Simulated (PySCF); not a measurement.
PySCF input (PW6B95/def2-TZVPD):

```python
from pyscf import gto, scf, dft

mol = gto.M(
    atom='''
    Ga    0.30374815    0.11982264    0.09043944
    F    -0.68066706    0.93279515   -1.13588949
    F    -0.36557658   -1.34551759    0.82437587
    ''',
    basis='def2-tzvpd',
    charge=0,
    spin=1,
    verbose=4,
)

mf = dft.UKS(mol, xc='pw6b95').density_fit(auxbasis='def2-universal-jkfit')
mf.grids.level = 3
mf.conv_tol = 1e-9
mf.max_cycle = 100
mf.max_memory = 1500
mf.kernel()
if not mf.converged:
    mf = mf.newton()
    mf.kernel(mf.make_rdm1())
for _ in range(2):
    mo, _, stable, _ = mf.stability(return_status=True)
    if stable:
        break
    mf.kernel(mf.make_rdm1(mo, mf.mo_occ))
mf.analyze()
```

Part of the output, from the last SCF cycle to orbital 104 of 134:

```
Extra cycle  E= -2125.8403005196  delta_E= 3.92e-10  |g|= 4.31e-05  |ddm|= 2.98e-05
converged SCF energy = -2125.8403005196  <S^2> = 0.75218248  2S+1 = 2.0021813
uhf_internal: lowest eigs of H = [0.32091579 0.32618603 0.33365281]
<class 'pyscf.df.df_jk.DFUKS'> wavefunction is stable in the internal stability analysis
**** SCF Summaries ****
Total Energy =                       -2125.840300519603261
Nuclear Repulsion Energy =             180.982921017953117
One-electron Energy =                -3324.449070572480196
Two-electron Energy =                 1017.625849034923476
Two-electron Coulomb Energy =         1114.899749009033712
DFT Exchange-Correlation Energy =      -97.273899974110265
HOMO-LUMO gap [eV] =                     3.314197536949161
**** MO energy ****
                             alpha | beta                alpha | beta
MO #1   energy= -373.395499712428  | -373.393974347992  occ= 1 | 1
MO #2   energy= -46.1999011730732  | -46.1986507778818  occ= 1 | 1
MO #3   energy= -40.9136876069723  | -40.9132675780994  occ= 1 | 1
MO #4   energy= -40.9114255748927  | -40.9103306589393  occ= 1 | 1
MO #5   energy= -40.9097096663952  | -40.9084717336524  occ= 1 | 1
MO #6   energy= -24.8478169932996  | -24.8432932549384  occ= 1 | 1
MO #7   energy= -24.8477856038515  | -24.843261924974   occ= 1 | 1
MO #8   energy= -5.63768757262201  | -5.63425193694881  occ= 1 | 1
MO #9   energy= -3.908812855712    | -3.90599124292065  occ= 1 | 1
MO #10  energy= -3.90275835854926  | -3.8992489838841   occ= 1 | 1
MO #11  energy= -3.89820934394456  | -3.89752353641444  occ= 1 | 1
MO #12  energy= -1.19340455252387  | -1.18184397788484  occ= 1 | 1
MO #13  energy= -1.1891169117872   | -1.17757305250599  occ= 1 | 1
MO #14  energy= -0.929570314179962 | -0.925457102627612 occ= 1 | 1
MO #15  energy= -0.929315156535769 | -0.925024724940582 occ= 1 | 1
MO #16  energy= -0.927182020927035 | -0.924992288339368 occ= 1 | 1
MO #17  energy= -0.920936747547887 | -0.916794629198877 occ= 1 | 1
MO #18  energy= -0.917749709168138 | -0.914507644345889 occ= 1 | 1
MO #19  energy= -0.525076958132219 | -0.502954992023042 occ= 1 | 1
MO #20  energy= -0.470417921839065 | -0.44284338388139  occ= 1 | 1
MO #21  energy= -0.438018037234802 | -0.433751911785834 occ= 1 | 1
MO #22  energy= -0.437969854722475 | -0.428628686155252 occ= 1 | 1
MO #23  energy= -0.423400948090774 | -0.4198102273797   occ= 1 | 1
MO #24  energy= -0.419567027857904 | -0.415489719042943 occ= 1 | 1
MO #25  energy= -0.290885264746422 | -0.169090750695823 occ= 1 | 0
MO #26  energy= -0.0648812004802508 | -0.0426443743008846 occ= 0 | 0
MO #27  energy= 0.00257083185540644 | 0.0145813045440859 occ= 0 | 0
MO #28  energy= 0.0133598302286117 | 0.0271795691308087 occ= 0 | 0
MO #29  energy= 0.0220061835524133 | 0.0406605276006072 occ= 0 | 0
MO #30  energy= 0.0767437381905784 | 0.08417224512536   occ= 0 | 0
MO #31  energy= 0.0771589732702661 | 0.0872734494774324 occ= 0 | 0
MO #32  energy= 0.0815576126327722 | 0.088842312452627  occ= 0 | 0
MO #33  energy= 0.0845624474955489 | 0.0919975666027414 occ= 0 | 0
MO #34  energy= 0.0903999913984223 | 0.0990100603408091 occ= 0 | 0
MO #35  energy= 0.119574931316486  | 0.126977823354754  occ= 0 | 0
MO #36  energy= 0.124093362919737  | 0.137580495832674  occ= 0 | 0
MO #37  energy= 0.13429064621334   | 0.152326217044839  occ= 0 | 0
MO #38  energy= 0.174328443753812  | 0.182123704078319  occ= 0 | 0
MO #39  energy= 0.179705453279078  | 0.186246372999404  occ= 0 | 0
MO #40  energy= 0.185450488009647  | 0.190480240781569  occ= 0 | 0
MO #41  energy= 0.267876149500369  | 0.277495827916774  occ= 0 | 0
MO #42  energy= 0.272496724780699  | 0.286032774614222  occ= 0 | 0
MO #43  energy= 0.274191828401534  | 0.286574319462175  occ= 0 | 0
MO #44  energy= 0.290277511302798  | 0.301044119653199  occ= 0 | 0
MO #45  energy= 0.294011529152867  | 0.301573174028304  occ= 0 | 0
MO #46  energy= 0.30253328672106   | 0.31083686090947   occ= 0 | 0
MO #47  energy= 0.323130121008255  | 0.328716216233475  occ= 0 | 0
MO #48  energy= 0.341677601878292  | 0.345650285840212  occ= 0 | 0
MO #49  energy= 0.345168301437629  | 0.354978603940037  occ= 0 | 0
MO #50  energy= 0.424749281797332  | 0.43556548661504   occ= 0 | 0
MO #51  energy= 0.468669571547345  | 0.479456866458174  occ= 0 | 0
MO #52  energy= 0.502652541787881  | 0.506041523543683  occ= 0 | 0
MO #53  energy= 0.531099677766452  | 0.535081130800923  occ= 0 | 0
MO #54  energy= 0.573086573155953  | 0.574362611161923  occ= 0 | 0
MO #55  energy= 0.574440098439721  | 0.576067377291132  occ= 0 | 0
MO #56  energy= 0.647457699156847  | 0.64977279432425   occ= 0 | 0
MO #57  energy= 0.65489943441744   | 0.661993511113397  occ= 0 | 0
MO #58  energy= 0.658424581994589  | 0.662653885295757  occ= 0 | 0
MO #59  energy= 0.668056601753984  | 0.670933946412905  occ= 0 | 0
MO #60  energy= 0.712631501673596  | 0.716907866549958  occ= 0 | 0
MO #61  energy= 0.715239378252215  | 0.71879884451873   occ= 0 | 0
MO #62  energy= 0.80038913959482   | 0.80768415714421   occ= 0 | 0
MO #63  energy= 0.826553105683712  | 0.829989374643162  occ= 0 | 0
MO #64  energy= 0.83776800524645   | 0.840578658302068  occ= 0 | 0
MO #65  energy= 0.865194371415888  | 0.878827587879387  occ= 0 | 0
MO #66  energy= 0.882731503093113  | 0.906120236148904  occ= 0 | 0
MO #67  energy= 0.914748975518336  | 0.936049402512207  occ= 0 | 0
MO #68  energy= 0.932339268444891  | 0.95083998895232   occ= 0 | 0
MO #69  energy= 0.937531354499261  | 0.960961992237755  occ= 0 | 0
MO #70  energy= 0.964344930301285  | 0.988051764332159  occ= 0 | 0
MO #71  energy= 1.03607788937082   | 1.05057863885794   occ= 0 | 0
MO #72  energy= 1.04060422488615   | 1.05643031687443   occ= 0 | 0
MO #73  energy= 1.08022515295829   | 1.0879455272774    occ= 0 | 0
MO #74  energy= 1.11963203548414   | 1.12342622601723   occ= 0 | 0
MO #75  energy= 1.15744667010267   | 1.17254108273878   occ= 0 | 0
MO #76  energy= 1.18074759893183   | 1.18770792087433   occ= 0 | 0
MO #77  energy= 1.20646147374685   | 1.22144035121559   occ= 0 | 0
MO #78  energy= 1.25673223969712   | 1.26853440920127   occ= 0 | 0
MO #79  energy= 1.27521505180466   | 1.28246157951522   occ= 0 | 0
MO #80  energy= 1.31205957180779   | 1.3246425891532    occ= 0 | 0
MO #81  energy= 1.44952059332318   | 1.46736772906202   occ= 0 | 0
MO #82  energy= 2.20203853613013   | 2.2147908816276    occ= 0 | 0
MO #83  energy= 2.2310855781702    | 2.24684341199765   occ= 0 | 0
MO #84  energy= 2.2469201298279    | 2.25253263364351   occ= 0 | 0
MO #85  energy= 2.26154955760502   | 2.26744721366031   occ= 0 | 0
MO #86  energy= 2.29345671509682   | 2.29604149491099   occ= 0 | 0
MO #87  energy= 2.32607109236724   | 2.33655186487606   occ= 0 | 0
MO #88  energy= 2.33042834505958   | 2.34209811639191   occ= 0 | 0
MO #89  energy= 2.34288028069789   | 2.35356560364038   occ= 0 | 0
MO #90  energy= 2.35434278994517   | 2.36573487941647   occ= 0 | 0
MO #91  energy= 2.37256626885833   | 2.38027067073228   occ= 0 | 0
MO #92  energy= 2.38494929925325   | 2.39641732511819   occ= 0 | 0
MO #93  energy= 2.45554748823686   | 2.46326143447721   occ= 0 | 0
MO #94  energy= 2.56713178284395   | 2.57716902907246   occ= 0 | 0
MO #95  energy= 2.69499573151023   | 2.70458543953139   occ= 0 | 0
MO #96  energy= 2.76704824855032   | 2.77658866688434   occ= 0 | 0
MO #97  energy= 3.29041641665179   | 3.29705986889933   occ= 0 | 0
MO #98  energy= 3.38259987753728   | 3.3883926214469    occ= 0 | 0
MO #99  energy= 3.40873131893057   | 3.41492565128427   occ= 0 | 0
MO #100 energy= 3.41303880541618   | 3.42440578111418   occ= 0 | 0
MO #101 energy= 3.43013735883661   | 3.43287923502879   occ= 0 | 0
MO #102 energy= 3.50622741853209   | 3.51754605257729   occ= 0 | 0
MO #103 energy= 3.72520124880602   | 3.73547318676861   occ= 0 | 0
MO #104 energy= 3.74337013708377   | 3.75633165782433   occ= 0 | 0
```
